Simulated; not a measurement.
Starting geometry of a relaxation: [trigermane]+ (intended: bonds 2 Ge–Ge, 8 Ge–H), torsions set: Ge1-Ge2-Ge3-H9 = 120 deg, H4-Ge1-Ge2-Ge3 = 0 deg.

```xyz
11

Ge     0.8505     1.8488     0.2052
Ge    -0.8935     0.2323     0.0770
Ge    -0.1840    -2.0181    -0.2716
H      2.2284     1.2725     0.0511
H      0.7351     2.8921    -0.8682
H      0.8824     2.6182     1.4917
H     -1.8783     0.6236    -0.9917
H     -1.7260     0.2908     1.3389
H     -0.6128    -2.9271     0.8425
H      1.3057    -2.1851    -0.3449
H     -0.7074    -2.6481    -1.5298
```
Charge +1, spin multiplicity 2.

Method: PBE0/def2-TZVP, unrestricted as run.

After 42 energy evaluations the energy has fallen by 30.5 kcal/mol and the intended bonds are there. The end point (C2): minimum. The set torsions now read 166, 48°.

Final geometry:
```xyz
11

Ge     0.9351     1.5853    -0.0982
Ge    -1.2652     0.3041     0.1234
Ge     0.1215    -1.8392    -0.0048
H      1.7110     0.9599    -1.2520
H      0.2821     2.9383    -0.4126
H      1.5820     1.4615     1.2765
H     -2.2072     0.4642    -1.0708
H     -1.9424     0.5330     1.4755
H     -0.9978    -2.7646     0.4918
H      1.2977    -1.6789     0.9520
H      0.4832    -1.9635    -1.4805
```

At the end point <S²> = 0.76. Bonds are judged by distance (1.2 times the sum of covalent radii, 1.32 for bridging hydrogen, 1.5 where pieces are held stiffly; atoms across a flat four-ring of two O, N, S or halogen bridges, and doubly bridged s-block atoms, are not joined).
